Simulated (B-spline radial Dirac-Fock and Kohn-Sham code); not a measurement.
## Binding energies of U⁶¹⁺ at several levels of theory

System: uranium as U⁶¹⁺, [Ar] 3d10 4s2 4p1.

The density-functional columns are spherical, spin-unpolarised Dirac-Kohn-Sham results without Breit or QED terms: −ε is minus the orbital energy of the initial state and ΔSCF the difference of two total energies. The reference in the last column comes from Dirac-Fock energy differences between relaxed states, corrected for Breit and QED terms. All numbers are from an atomic code on a B-spline grid, in eV; a selection of levels is shown. For the 1s level of heavy atoms much of the gap between ΔSCF and the reference is the Breit and QED part, -735.5 eV here; for other levels the error of the functional can be larger.

| level | LDA −ε | LDA ΔSCF | Dirac-Fock |
| --- | --- | --- | --- |
| K | 119318.1 | 120132.3 | 119399.6 |
| L1 | 25275.1 | 25464.5 | 25493.6 |
| L2 | 24552.0 | 24788.7 | 24693.8 |
| L3 | 20711.3 | 20903.6 | 20893.7 |
| M1 | 8943.5 | 9022.1 | 9078.5 |
| M2 | 8620.8 | 8704.5 | 8725.8 |
| M3 | 7696.7 | 7771.6 | 7801.8 |
| M4 | 7194.5 | 7281.1 | 7273.0 |
| M5 | 7003.3 | 7087.0 | 7085.2 |
| N1 | 4417.5 | 4457.5 | 4438.9 |
| N2,3 | 4058.8 | 4097.3 | 4088.0 |

Values without a named source are computed, but for edge energies of neutral atoms, which are taken from tables.
